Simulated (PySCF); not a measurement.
An unknown is described by computed data only.

Formula: C4H12Cl4O2Si.

| Item | Value |
| --- | --- |
| NMR, other nuclei | isotropic shieldings of nuclei other than C and H, by class: 269 (2 O), 459 (1 Si), 666 (4 Cl) ppm [GIAO PBE0/pcSseg-1] |
| UV, strongest line | among the 10 lowest singlet transitions: S2/S3 at 6.59 eV (188 nm, f = 0.092 summed over these states) [TDDFT wB97X-D/def2-SVPD] |
| UV, first state | lowest singlet excitation: 5.67 eV (219 nm, f = 0.000) [TDDFT wB97X-D/def2-SVPD] |
| Polarisability | 137.6 au [wB97X-D/def2-SVPD] |
| Rotational structure | rotational constants A, B, C: 0.666, 0.519, 0.518 GHz [PBE0-D3(BJ)/def2-SVP] |
| Triplet | lowest triplet excitation (Tamm–Dancoff): 5.37 eV [TDA wB97X-D/def2-SVPD] |
| 13C NMR | chemical shifts (computed TMS as zero) by class: 63.2 (4 C) ppm [GIAO PBE0/pcSseg-1] |
| XPS | Si2p3/2 109.4, Cl2p3/2 204.8 (×4), C1s 292.9 (×4), O1s 540.4 (×2), Si1s 1849.8, Cl1s 2827.4 (×4) eV [ΔSCF SCAN, pcX-2 on the ionised atom, pcseg-1 elsewhere, spin-free X2C, 2p3/2 from a spin–orbit splitting computed afterwards within the 2p shell] |

Gas-phase values; electronic properties from PySCF, density fitting. Levels stand in brackets. Isolated species at its PBE0-D3(BJ)/def2-SVP geometry, gas phase. NMR values are class means; diastereotopic atoms form classes of their own.

Question: What is the compound? Reason from the data.

Answer: 4 carbons fall into 1 class: carbon bonded to O and 3 H (63.2 ppm, 4 C). The other shieldings belong to: 269 ppm, oxygen bonded to 2 C and Si; 459 ppm, silicon bonded to 4 Cl and 2 O; 666 ppm, chlorine bonded to Si. The core levels belong to: Si2p3/2 109.4 eV, silicon bonded to 4 Cl and 2 O; Cl2p3/2 204.8 eV, chlorine bonded to Si; C1s 292.9 eV, carbon bonded to O and 3 H; O1s 540.4 eV, oxygen bonded to 2 C and Si; Si1s 1849.8 eV, silicon bonded to 4 Cl and 2 O; Cl1s 2827.4 eV, chlorine bonded to Si. One atom of each topological class was ionised and stands for its class. By its constants the optimised geometry is a nearly prolate symmetric top. Structure: `CO(C)->[Si](Cl)(Cl)(Cl)(Cl)<-O(C)C` (trans-Si(OMe2)2Cl4). The assignments are read from this structure; whether some other isomer fits the data as well wasn't checked.

Run times: 4 timed runs behind this (inputs of 23 atoms) took 91 s to 6.9 min of wall time each, on 2 threads of Intel Xeon Platinum 8259CL. Of these: PBE0/pcSseg-1 NMR shielding, 91 s; TDDFT wB97X-D/def2-SVPD, 2.4 min; PBE0-D3(BJ)/def2-SVP geometry optimisation, 6.9 min. This isn't a like-for-like benchmark. The hosts were shared, so the times are rough.
